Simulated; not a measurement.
## Ligand exchange: HOCN + B(CH3)2(SiH3) → SiH3(CN) + B(CH3)2(OH)

Species: HOCN `N#CO`, singlet; B(CH3)2(SiH3), singlet; SiH3(CN), singlet; B(CH3)2(OH), singlet. The partners trade OH for SiH3: C–OH and B–SiH3 bonds give way to C–SiH3 and B–OH.

Shapes, held fixed at every level: PBE0-D4/def2-TZVP. Programs: an electronic-structure code. The zero-point and thermal change to 298 K, harmonic and unscaled (PBE0-D4/def2-TZVP), is +5.4 kJ/mol.

Question: Estimate ΔH(298 K) of this reaction.

Answer: The highest level, CCSD(T)/CBS estimate, gives ΔH(298 K) = -289.2 kJ/mol; the levels span -297.1 to -249.1. The column of differences is taken from that level and isn't an error. No measured value is set beside it here. The CBS estimate extrapolates MP2 from def2-TZVPP and def2-QZVPP and adds CCSD(T) − MP2 in the triple-zeta set, cores frozen.

| level | kind | ΔH(298 K) (kJ/mol) | less CCSD(T)/CBS estimate |
| --- | --- | --- | --- |
| HF/def2-SVP | Hartree–Fock | -292.1 | -2.9 |
| HF/def2-TZVPP | Hartree–Fock | -295.8 | -6.6 |
| SPW92/def2-TZVPP | LDA | -249.1 | +40.1 |
| B3LYP-D4/def2-TZVPP | global hybrid | -274.5 | +14.7 |
| wB97M-V/def2-TZVPP | range-separated hybrid | -284.1 | +5.1 |
| MP2/def2-TZVPP | perturbation theory | -297.1 | -7.9 |
| CCSD(T)/def2-SVP | coupled cluster or CI | -284.8 | +4.4 |
| CCSD(T)/CBS estimate | coupled cluster or CI | -289.2 | 0.0 |

Cost: 24 of the runs behind this (inputs of 4 to 13 atoms) took 0.35 s to 3.3 min of wall time each (median 4.6 s), on 2 to 4 threads of AMD EPYC 7R13 or Arm Neoverse V2 (where recorded). Some hosts were shared with other jobs. The program was a development build.
